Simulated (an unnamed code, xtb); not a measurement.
Relative energy of two isomers of C4H4BFS

Structure X is `FC1=CC=CB1S`, a singlet and structure Y is `FC1=CB(S)C=C1`, a singlet. Both are isolated molecules in the gas phase, relaxed with B3LYP/def2-SVP; the shapes shown needn't be the lowest conformers.

X (Å):

```xyz
11

C     0.6786   -0.7259   -2.0207
C     0.2662   -1.4536   -0.9679
C     1.0956   -1.0958    0.2326
C     2.0362   -0.1535   -0.0144
B     1.8778    0.2074   -1.5316
F     0.1636   -0.7861   -3.2520
S     2.7466    1.3527   -2.5822
H    -0.5384   -2.1917   -0.9591
H     0.9191   -1.5794    1.1993
H     2.7265    0.2256    0.7409
H     3.6088    1.8316   -1.6537
```

Y (Å):

```xyz
11

C     1.3096   -0.8450   -2.3872
C     0.8998   -1.5975   -1.3481
C     1.8673    0.6435   -0.6778
C     1.8876    0.4895   -2.0146
B     1.2222   -0.6996   -0.1092
F     1.2524   -1.1634   -3.6768
S     0.9040   -1.1506    1.5914
H     0.4586   -2.5886   -1.4460
H     1.3735   -0.0241    2.1783
H     2.2340    1.5319   -0.1595
H     2.2531    1.1854   -2.7751
```

Quicker runs give these differences E(Y) − E(X): GFN2-xTB −2.5 kcal/mol; HF/STO-3G −3.6 kcal/mol (at GFN2-xTB geometries); r2SCAN-D4/def2-SVP −6.9 kcal/mol (at GFN2-xTB geometries).

Q: Estimate E(Y) − E(X) at the level CCSD(T)/def2-SVP + ΔMP2/def2-TZVPP.

A: Calculated at CCSD(T)/def2-SVP + ΔMP2/def2-TZVPP: E(Y) − E(X) = −6.2 kcal/mol, so structure Y lies lower.

Level by level:

```json
{"level": "GFN2-xTB", "geometry": "GFN2-xTB", "E(Y) − E(X) (kcal/mol)": "−2.5", "departure from the last row (kcal/mol)": "+3.6", "job, with rough time for the two": "optimisation"}
{"level": "HF/STO-3G", "geometry": "GFN2-xTB", "E(Y) − E(X) (kcal/mol)": "−3.6", "departure from the last row (kcal/mol)": "+2.6", "job, with rough time for the two": "single point, 2.5 s"}
{"level": "r2SCAN-D4/def2-SVP", "geometry": "GFN2-xTB", "E(Y) − E(X) (kcal/mol)": "−6.9", "departure from the last row (kcal/mol)": "−0.7", "job, with rough time for the two": "single point, 14 s"}
{"level": "B3LYP/def2-SVP", "geometry": "B3LYP/def2-SVP", "E(Y) − E(X) (kcal/mol)": "−5.9", "departure from the last row (kcal/mol)": "+0.3", "job, with rough time for the two": "optimisation, 2.5 min"}
{"level": "HF/def2-SVP", "geometry": "B3LYP/def2-SVP", "E(Y) − E(X) (kcal/mol)": "−6.2", "departure from the last row (kcal/mol)": "0.0", "job, with rough time for the two": "part of the CCSD(T) run"}
{"level": "MP2/def2-SVP", "geometry": "B3LYP/def2-SVP", "E(Y) − E(X) (kcal/mol)": "−6.4", "departure from the last row (kcal/mol)": "−0.2", "job, with rough time for the two": "part of the CCSD(T) run"}
{"level": "CCSD(T)/def2-SVP", "geometry": "B3LYP/def2-SVP", "E(Y) − E(X) (kcal/mol)": "−5.6", "departure from the last row (kcal/mol)": "+0.6", "job, with rough time for the two": "single point"}
{"level": "CCSD(T)/def2-SVP + ΔMP2/def2-TZVPP", "geometry": "B3LYP/def2-SVP", "E(Y) − E(X) (kcal/mol)": "−6.2", "departure from the last row (kcal/mol)": "", "job, with rough time for the two": "single point, 3 min"}
```

As drawn, both hold the same kinds of bond in the same numbers.

None of the levels shown reverses the order. The largest departure from CCSD(T)/def2-SVP + ΔMP2/def2-TZVPP is that of GFN2-xTB, 3.6 kcal/mol. The last row adds to CCSD(T) the change of the MP2 difference between the two basis sets, here −0.6 kcal/mol.

With thermal terms from frequencies at re-optimised GFN2-xTB minima (ideal gas, soft modes damped towards free rotors, one conformer each, 298.15 K, 1 atm): on the last row, ΔE + ΔZPE = −6.1, ΔH = −6.2, ΔG = −6.1 kcal/mol.

The correlated steps freeze 11 core orbitals. Programs: unnamed code, xtb 6.7.1; the last row on 2 threads of AMD EPYC (Zen 3) on a shared host.
